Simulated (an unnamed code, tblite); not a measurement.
Species of one formula, C$_{6}$H$_{9}$Cl$_{3}$MoN$_{3}$ (quartet), each relaxed with PBE-D4/def2-SVP in the unnamed code.

In the def2 sets Mo takes a core potential; there is no spin–orbit coupling. The xTB rows come from tblite. Correlated methods freeze 24 core orbitals; core or outer-core shells of Mo are correlated, in sets that lack core-valence functions. Single mean-field runs in def2-TZVP are fitted with def2-universal-jkfit.

Run but left out: MP2/def2-TZVP (A: ⟨S²⟩ 4.01, where a pure state has 3.75).

A: At MP2/def2-TZVP the charge 0 quartet is spin-contaminated (final ⟨S²⟩ up to 4.01, 3.75 for a pure state). B: At MP2/def2-TZVP the charge 0 quartet is spin-contaminated (final ⟨S²⟩ up to 4.01, 3.75 for a pure state).

Other spin states weren't relaxed.

A: mer-MoCl3(NCMe)3 (C₆H₉Cl₃MoN₃)

Cartesian coordinates in Å:
```
C 0.555 -0.404 -2.312
C 0.892 -0.654 -3.699
C -2.676 -1.955 0.804
C -3.808 -2.850 0.936
C 2.188 2.312 1.233
C 3.200 3.297 1.556
Cl 1.334 -1.651 1.331
Cl -1.652 1.882 0.029
Cl -0.727 0.522 3.092
Mo -0.191 0.138 0.816
N 0.284 -0.205 -1.187
N -1.768 -1.221 0.734
N 1.356 1.520 1.008
H 1.591 -1.511 -3.787
H 1.372 0.241 -4.147
H -0.023 -0.883 -4.284
H -4.179 -2.825 1.981
H -3.515 -3.891 0.690
H -4.632 -2.540 0.262
H 3.131 3.559 2.631
H 3.052 4.220 0.959
H 4.214 2.897 1.355
```

B: fac-MoCl3(NCMe)3 (C6H9Cl3MoN3)

```csv
atom,x (Å),y (Å),z (Å)
C1,1.145,-2.371,0.819
C2,1.387,-3.800,0.831
C3,1.056,1.358,-2.160
C4,1.257,1.691,-3.556
C5,-2.428,0.775,1.047
C6,-3.871,0.830,1.166
Cl7,0.580,3.225,1.206
Cl8,0.646,0.487,3.395
Cl9,3.208,0.911,1.040
Mo10,0.836,0.870,1.061
N11,0.979,-1.210,0.844
N12,0.923,1.121,-1.019
N13,-1.257,0.758,0.986
H14,1.112,-4.225,1.818
H15,2.462,-4.005,0.650
H16,0.793,-4.313,0.047
H17,2.308,1.494,-3.849
H18,1.043,2.767,-3.724
H19,0.590,1.093,-4.210
H20,-4.231,1.862,0.978
H21,-4.179,0.534,2.190
H22,-4.359,0.148,0.440
```

Estimate which lies lowest at each level, and how far above it the others are (eV).


```tsv
level	A	B
GFN1-xTB	0.00	0.13
GFN2-xTB	0.00	0.08
HF/def2-TZVP	0.00	0.38
PBE-D4/def2-SVP	0.00	0.10
PBE-D4/def2-TZVP	0.00	0.13
r2SCAN-D4/def2-TZVP	0.00	0.17
PBE0-D4/def2-SVP	0.00	0.18
PBE0-D4/def2-TZVP	0.00	0.20
ωB97M-V/def2-TZVP	0.00	0.24
RPA@PBE/def2-TZVP	0.00	0.20
```
Point groups (tolerance 0.1 Å): A not assigned, B not assigned. A and B have the same bonds, so they are conformers or stereoisomers.

Time and hardware: 20 timed runs behind this (inputs of 22 atoms), on 1 to 2 threads of AMD EPYC 7R13, plus one NVIDIA H100 GPU for 16 of the runs. Among them: PBE-D4/def2-SVP single point in the unnamed code (2 runs), 4.2 to 6.5 s each on one NVIDIA H100 GPU, with 2 threads; PBE0-D4/def2-TZVP single point in the unnamed code (2 runs), 7 to 21 s each on one NVIDIA H100 GPU, with 2 threads; r2SCAN-D4/def2-TZVP single point in the unnamed code (2 runs), 11 to 22 s each on one NVIDIA H100 GPU, with 2 threads. The hosts and some GPUs were shared, so the times are rough. The unnamed code was a development build.
